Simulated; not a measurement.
Basis-set extrapolation for `OB(O)c1ccsc1` (PBE0-D4/def2-TZVP geometry, frozen core). Multiplicity 1, RHF reference.

```
                      def2-TZVPP   def2-QZVPP
                 HF  -726.583940  -726.609741
    MP2 correlation    -1.375077    -1.475836
CCSD(T) correlation    -1.468133      not run
```

Energies in hartree. Use E(X) = E(∞) + A·exp(−7.88·√X) for Hartree–Fock and E(X) = E(∞) + B·X^(−2.97) for correlation, with X = 3 and 4, and add CCSD(T) minus MP2 of the smaller set to the MP2 limit.

Task: What is the CCSD(T) energy at the basis-set limit?

Result: HF limit: -726.609741 + (-0.025801) × 0.13774 = -726.61329. MP2 limit: -1.475836 + (-0.100759) × 0.74074 = -1.55047. Higher-order term: -1.468133 − (-1.375077) = -0.09306. Total: -728.25682 hartree, 5.57 eV below CCSD(T)/def2-TZVPP.

Wall-clock time of a run on this molecule: PBE0-D4/def2-TZVP relaxation, 23 s. It ran on one NVIDIA H100 GPU, with 2 threads of AMD EPYC 7R13. Shared host and GPU; development build.
